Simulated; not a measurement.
`NC(=O)[SiH2]F` + H₂ → `O=C[SiH2]F` + NH₃  (hydrogenolysis of a C–N bond)

Program: an electronic-structure code. Geometries: PBE0-D4/def2-TZVP. ΔE: electronic, gas phase. CBS: MP2 limit from def2 TZ/QZ plus the TZ coupled-cluster correction, frozen cores. This one scheme is used for every species. DFT in def2-TZVPP. Each species was taken in one conformer, which may not be the lowest.

Question: Is it downhill or uphill in electronic energy at CCSD(T)/CBS, and by how much? (Estimate.)

Answer: the program gave: Uphill: ΔE = +0.30 eV.

Question: What do these levels give: PBE-D4, revPBE-D4, r2SCANh-D4, B2PLYP, PBE-QIDH, revPBE, PBE0, BHLYP, HF/def2-SVP, CCSD/def2-SVP, HF/def2-QZVPP, MP2/def2-QZVPP? (Best estimate.)

Answer: the program gave: PBE-D4 0.54, revPBE-D4 0.55, r2SCANh-D4 0.51, B2PLYP 0.37, PBE-QIDH 0.40, revPBE 0.40, PBE0 0.42, BHLYP 0.31, HF/def2-SVP 0.28, CCSD/def2-SVP 0.34, HF/def2-QZVPP 0.15, MP2/def2-QZVPP 0.38 eV.

Largest T1 diagnostic among the species: 0.015.

The D4 term adds +0.08 eV with B3LYP and +0.04 eV with PBE0; it sums over pairs of atoms, weighted by their polarisabilities, and B3LYP, whose exchange is more repulsive, gets the larger term. From BLYP to BHLYP (50 % exact exchange), in def2-TZVPP and without D4, ΔE moves by −0.07 eV. In def2-TZVPP, CCSD(T) changes the Hartree–Fock value by +0.13 eV (the triples alone add +0.06 eV) and MP2 changes it by +0.22 eV.

B3LYP here is the variant with VWN-RPA as its local correlation; programs differ in this.

Wall-clock times of runs on species here (2 to 9 atoms): revPBE-D4/def2-TZVPP single point (4 runs), 0.1 to 3.3 s each; CCSD(T)/def2-SVP single point (4 runs), 0.1 to 7.5 s each; PBE0-D4/def2-TZVP relaxation (4 runs), 0.15 to 50 s each; PBE0-D4/def2-TZVP vibrational analysis (4 runs), 0.15 s to 3.2 min each. They ran on 2 threads of various AMD EPYC and Arm Neoverse processors (where recorded). Some hosts were shared with other jobs. The program was a development build.
